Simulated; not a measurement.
Reactions of C2H5BrSn (`C=[CH][SnH2][Br]`).

Isolated molecules relaxed with PBE0-D4/def2-TZVP; ΔE leaves out vibrations. CCSD(T)/CBS adds triple-zeta CCSD(T) − MP2 to the extrapolated MP2 energy (def2 sets, frozen cores). This one scheme is used for every species. Elements past krypton have def2 core potentials. For Br, Sn outer-core shells are correlated without core-valence functions, which leaves a few kJ/mol of doubt a bond. Scalar relativity is left out up to krypton. One conformer a species, not always the lowest.

(1) Order these by ΔE at CCSD(T)/CBS, lowest first. (Best estimate.)
A. `C=[CH][SnH2][Br]` + `B[SiH2]F` → `C=[CH][SnH2][F]` + `B[SiH2]Br`
B. `C=[CH][SnH2][Br]` + `C=N` → `C=CN=C` + `[Br][SnH3]`
C. `C=[CH][SnH2][Br]` + `F[SiH](F)Br` → `[Br][SnH2][Br]` + `C=C[SiH](F)F`
D. `C=[CH][SnH2][Br]` + `COC=S` → `C[O][SnH2][Br]` + `C=CC=S`

Largest T1 diagnostic: 0.017, for `COC=S`.

Answers

(1) D (-53.1 kJ/mol), C (-27.0 kJ/mol), B (+22.3 kJ/mol), A (+87.7 kJ/mol).

Wall-clock times of runs on species here: PBE0-D4/def2-TZVP vibrational analysis (13 runs), 11 s to 3.5 min each. They ran on 2 to 4 threads of various AMD EPYC, Arm Neoverse and Intel Xeon processors (where recorded). Some shared hosts; development build.
